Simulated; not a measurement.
Reactions of AlBF2H2, SMILES `F[BH][AlH][F]`.

Program: an electronic-structure code. Geometries: PBE0-D4/def2-TZVP. ΔE: electronic, gas phase. CBS: MP2 limit from def2 TZ/QZ plus the TZ coupled-cluster correction, frozen cores. This one scheme is used for every species. Functionals use def2-TZVPP. def2 core potentials past Kr. For Br, In, Se outer-core shells are correlated without core-valence functions, which leaves a few kJ/mol of doubt a bond. Scalar relativity is left out up to krypton. One conformer a species, not always the lowest.

```json
{"reaction": "`F[BH][AlH][F]` + `C#C[SeH]` → `C#C[Se]BF` + `[F][AlH2]`", "PBE-D4 (kJ/mol)": "-113"}
{"reaction": "`F[BH][AlH][F]` + H₂O → `OBF` + `[F][AlH2]`", "PBE-D4 (kJ/mol)": "-187"}
{"reaction": "`F[BH][AlH][F]` + ethanol → `CCOBF` + `[F][AlH2]`", "PBE-D4 (kJ/mol)": "-189"}
{"reaction": "`F[BH][AlH][F]` + HBr → `[F][AlH][Br]` + `BF`", "PBE-D4 (kJ/mol)": "-191"}
{"reaction": "`F[BH][AlH][F]` + H₂ → `[F][AlH2]` + `BF`", "PBE-D4 (kJ/mol)": "-48"}
{"reaction": "`F[BH][AlH][F]` + `CC(C)N` → `CC(C)[NH][AlH][F]` + `BF`", "PBE-D4 (kJ/mol)": "-126"}
{"reaction": "`F[BH][AlH][F]` + `C=C(N)Cl` → `C=[C](Cl)[AlH][F]` + `NBF`", "PBE-D4 (kJ/mol)": "-219"}
{"reaction": "`F[BH][AlH][F]` + `CCCl` → `[F][AlH][CH2]CCl` + `BF`", "PBE-D4 (kJ/mol)": "-31"}
{"reaction": "`F[BH][AlH][F]` + `[OH][InH2]` → `FB[O][InH2]` + `[F][AlH2]`", "PBE-D4 (kJ/mol)": "-203"}
{"reaction": "`F[BH][AlH][F]` + `N=C=O` → `O=C=[N][AlH][F]` + `BF`", "PBE-D4 (kJ/mol)": "-169"}
```

**Question.** Give the CCSD(T)/CBS values in the same order. (Best estimate.)

**Answer.** The calculation gave: -116, -192, -199, -209, -61, -140, -237, -37, -219, -192 kJ/mol.

Largest T1 diagnostic: 0.018, for `N=C=O`.

Wall times of runs on species here (2 to 15 atoms): PBE-D4/def2-TZVPP single point (23 runs), 0.1 to 15 s each on 2 to 4 threads, plus one NVIDIA H100 GPU for one of the runs; PBE0-D4/def2-TZVP vibrational analysis (22 runs), 0.15 s to 3.4 min each on 2 to 4 threads. They ran on various AMD EPYC, Arm Neoverse and Intel Xeon processors (where recorded). Some hosts and some GPUs were shared, so the times are rough. The program was a development build.
